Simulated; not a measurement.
`O[SiH]([SiH3])Cl` + `O[SiH3]` → `O[SiH]([SiH3])O[SiH3]` + HCl at 298.15 K and 1 bar (ligand exchange at the Si–Cl bond).

Isolated molecules relaxed with PBE0-D4/def2-TZVP; ΔE leaves out vibrations. CCSD(T)/CBS is the MP2 limit (def2-TZVPP, def2-QZVPP) plus CCSD(T) − MP2 in def2-TZVPP, frozen cores. This one scheme is used for every species. One conformer a species, not always the lowest.

```json
{"species": "`O[SiH]([SiH3])Cl`", "CCSD(T)/CBS energy (Eh)": "-1116.20942", "H − E (kJ/mol)": "151.6", "S (J/(mol·K))": "352.3"}
{"species": "`O[SiH3]`", "CCSD(T)/CBS energy (Eh)": "-366.69042", "H − E (kJ/mol)": "113.5", "S (J/(mol·K))": "257.8"}
{"species": "`O[SiH]([SiH3])O[SiH3]`", "CCSD(T)/CBS energy (Eh)": "-1022.52413", "H − E (kJ/mol)": "233.5", "S (J/(mol·K))": "420.4"}
{"species": "HCl", "CCSD(T)/CBS energy (Eh)": "-460.38127", "H − E (kJ/mol)": "26.6", "S (J/(mol·K))": "186.8"}
```

H − E and S are ideal-gas, rigid-rotor, harmonic terms from PBE0-D4/def2-TZVP, for one conformer and one mirror image of each species. 1 Eh = 2625.50 kJ/mol, R = 8.31446 J/(mol·K).

Question: By hand: ΔE, ΔH, ΔS and ΔG.

Answer: ΔE = (-1022.52413) + (-460.38127) − (-1116.20942) − (-366.69042) = -0.00556 Eh = -14.6 kJ/mol. Δ(H − E) = 233.5 + 26.6 − 151.6 − 113.5 = -5.0, so ΔH = -19.6 kJ/mol. ΔS = 420.4 + 186.8 − 352.3 − 257.8 = -2.9 J/(mol·K). ΔG = -19.6 − 298.15 × (-2.9)/1000 = -18.7 kJ/mol.

Question: By hand: the equilibrium constant, and the temperature at which ΔG would vanish if ΔH and ΔS stayed fixed.

Answer: log₁₀ K = −ΔG/(RT ln 10) = 3.3. ΔG = 0 at ΔH/ΔS = 6759 K, far beyond where these terms or the molecules hold.

The number of gas molecules stays the same, so ΔS is small and ΔH decides. A doubt of 5 kJ/mol in ΔE shifts log₁₀ K by 0.9 here. Other conformers and mirror images would add mixing entropy, several J/(mol·K) or more a flexible species. Modes under 60 cm⁻¹, often nearly free rotors, make the harmonic entropy too high. These are equilibria of isolated gas molecules and say nothing of rates. Largest T1 diagnostic: 0.013 (customary marks: 0.02 for closed shells, 0.045 for open ones).

Wall-clock times of runs on species here (2 to 13 atoms): CCSD(T)/def2-QZVPP single point, 0.95 s on 2 threads; CCSD(T)/def2-TZVPP single point (4 runs), 0.25 s to 2.3 min each on 2 threads, plus one NVIDIA H100 GPU for one of the runs; MP2/def2-QZVPP single point (3 runs), 4.3 to 32 s each on 2 threads, plus one NVIDIA H100 GPU for one of the runs; PBE0-D4/def2-TZVP vibrational analysis (4 runs), 1.5 s to 3.2 min each on 2 threads, plus one NVIDIA H100 GPU for one of the runs. The processor wasn't recorded. Some GPUs were shared with other jobs. The program was a development build.
